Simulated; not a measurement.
The numbers below are computed, except where a source is named.
Species: the nickel ion Ni+. Configuration: [Ar] 3d9. Level of theory: scalar-relativistic Kohn-Sham, XLYP, spin-polarised, spherical densities, finite nucleus; open shells are filled with parallel spins first; Fermi nuclear charge, rms radius 3.7757 fm (a radial shooting solver on a logarithmic mesh with Libxc functionals).

Local quantities along the radius. ELF = 1/(1 + alpha^2) is the electron localisation function; alpha = (tau - tau_W)/tau_unif compares the Pauli kinetic energy density with that of the uniform gas (summed over spins); -r V(r) is the screened charge that the Kohn-Sham potential of spin up presents (atomic units). tau is taken from the large components.

| r (bohr) | ELF | alpha | -r V(r) |
|---|---|---|---|
| 0.002582 | 1.000 | 0.01710 | 27.77 |
| 0.003309 | 1.000 | 0.01768 | 27.69 |
| 0.00424 | 1.000 | 0.01868 | 27.59 |
| 0.005434 | 1.000 | 0.02023 | 27.46 |
| 0.006963 | 0.999 | 0.02257 | 27.30 |
| 0.008923 | 0.999 | 0.02612 | 27.09 |
| 0.01143 | 0.999 | 0.03164 | 26.82 |
| 0.01465 | 0.998 | 0.04057 | 26.48 |
| 0.01878 | 0.997 | 0.05588 | 26.06 |
| 0.02406 | 0.993 | 0.08411 | 25.54 |
| 0.03083 | 0.981 | 0.1409 | 24.89 |
| 0.03951 | 0.934 | 0.2654 | 24.12 |
| 0.05063 | 0.768 | 0.5493 | 23.20 |
| 0.06489 | 0.452 | 1.102 | 22.11 |
| 0.08315 | 0.284 | 1.587 | 20.85 |
| 0.1066 | 0.382 | 1.273 | 19.44 |
| 0.1365 | 0.649 | 0.7358 | 17.89 |
| 0.175 | 0.802 | 0.4965 | 16.18 |
| 0.2242 | 0.781 | 0.5296 | 14.34 |
| 0.2873 | 0.473 | 1.056 | 12.42 |
| 0.3653 | 0.194 | 2.041 | 10.49 |
| 0.4681 | 0.371 | 1.302 | 8.583 |
| 0.5998 | 0.703 | 0.6493 | 6.731 |
| 0.7686 | 0.770 | 0.5471 | 5.016 |
| 0.985 | 0.676 | 0.6928 | 3.669 |
| 1.262 | 0.443 | 1.122 | 2.744 |
| 1.617 | 0.210 | 1.938 | 2.164 |
| 2.073 | 0.093 | 3.118 | 1.815 |
| 2.656 | 0.039 | 4.975 | 1.602 |
| 3.404 | 0.012 | 9.140 | 1.485 |
| 4.362 | 0.002 | 21.37 | 1.437 |

On this mesh the ELF has minima near r = 0.083, 0.37 bohr, which separate the shells, and maxima near 0.20 (0.81), 0.77 (0.77).

Timing: the run behind this took 0.2 s of wall time on one thread (processor not recorded).
